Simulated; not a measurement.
Start from `C[CH](F)[GaH2]` and change one atom or group to get `CC(F)C[SiH3]`.

PBE0-D4/def2-TZVP geometries, multiplicity 1. Each molecule was computed in one conformer, which needn't be the lowest.

Scalar relativity is left out up to krypton.

| property | `C[CH](F)[GaH2]` |
| --- | --- |
| HOMO–LUMO gap (PBE/def2-TZVPP) / eV | 3.65 |
| size of the dipole moment (PBE/def2-TZVPP) / D | 1.71 |
| LUMO energy (PBE0/def2-TZVPP) / eV | -1.69 |
| HOMO energy (B3LYP/def2-TZVPP) / eV | -7.28 |
| HOMO energy (PBE0/def2-TZVPP) / eV | -7.46 |
| HOMO energy (ωB97M-V/def2-TZVPP) / eV | -9.69 |

Q: Give the same properties after the change, and the shifts. (An estimate is asked.)

A: the program gave:
```csv
property,`CC(F)C[SiH3]`,shift
HOMO–LUMO gap (PBE/def2-TZVPP) / eV,7.35,3.70
size of the dipole moment (PBE/def2-TZVPP) / D,2.08,0.37
LUMO energy (PBE0/def2-TZVPP) / eV,0.71,2.40
HOMO energy (B3LYP/def2-TZVPP) / eV,-8.59,-1.31
HOMO energy (PBE0/def2-TZVPP) / eV,-8.80,-1.34
HOMO energy (ωB97M-V/def2-TZVPP) / eV,-11.05,-1.36
```

With PBE0 the HOMO falls by 1.34 eV and the LUMO rises by 2.40 eV, so the gap widens by about 3.74 eV. PBE moves the HOMO by -1.27 eV and ωB97M-V by -1.36 eV. The zero-point energy changes by 107.6 kJ/mol with +12 modes. Dipoles are sizes alone; their direction can turn.

Positive LUMOs are unbound, so they and the gaps depend on the basis.

B3LYP here is the variant with VWN-RPA as its local correlation; programs differ in this.

Wall times of runs on species here (10 to 14 atoms): PBE0-D4/def2-TZVPP single point (2 runs), 2.5 to 3.6 s each; B97M-V/def2-TZVPP single point (2 runs), 8 to 9 s each; PBE0-D4/def2-TZVP relaxation (2 runs), 32 to 51 s each; PBE0-D4/def2-TZVP vibrational analysis (2 runs), 1.9 to 3.9 min each. They ran on 4 threads of Arm Neoverse V1 or Intel Xeon at 2.8 GHz. The hosts were shared with other jobs. The program was a development build.
